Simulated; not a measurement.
The same group exchange along the group B, Al, Ga, In.

Isolated molecules relaxed with PBE0-D4/def2-TZVP; ΔE leaves out vibrations. CCSD(T)/CBS adds triple-zeta CCSD(T) − MP2 to the extrapolated MP2 energy (def2 sets, frozen cores). This one scheme is used for every species. DFT in def2-TZVPP. def2 core potentials past Kr. For Ga, In outer-core shells are correlated without core-valence functions, which leaves a few kJ/mol of doubt a bond. Scalar relativity is left out up to krypton. Each species was taken in one conformer, which may not be the lowest.

```
                                             reaction  LDA (SPW92) (kJ/mol)  r2SCAN-D4 (kJ/mol)  PBE0-D4 (kJ/mol)
                    `COB(F)F` + CH₄ → `COB(C)F` + H–F                   134                 146               136
`C[O][Al]([F])[F]` + CH₄ → `C[O][Al]([CH3])[F]` + H–F                   155                 176               163
`C[O][Ga]([F])[F]` + CH₄ → `C[O][Ga]([CH3])[F]` + H–F                    61                  81                70
`C[O][In]([F])[F]` + CH₄ → `C[O][In]([CH3])[F]` + H–F                    25                  50                38
```

(1) Give the CCSD(T)/CBS values in the same order. (An estimate is asked.)

Largest T1 diagnostic: 0.017, for `C[O][In]([F])[F]`.

Answers

(1) Computed: 135, 172, 67, 38 kJ/mol.

Wall times of runs on species here (2 to 11 atoms): PBE0-D4/def2-TZVPP single point (10 runs), 0.15 to 7 s each on 2 to 4 threads; CCSD(T)/def2-TZVPP single point (10 runs), 0.25 s to 5.6 min each on 2 to 4 threads, plus one NVIDIA H100 GPU for one of the runs. They ran on various AMD EPYC and Arm Neoverse processors (where recorded). Some hosts and some GPUs were shared with other jobs. The program was a development build.
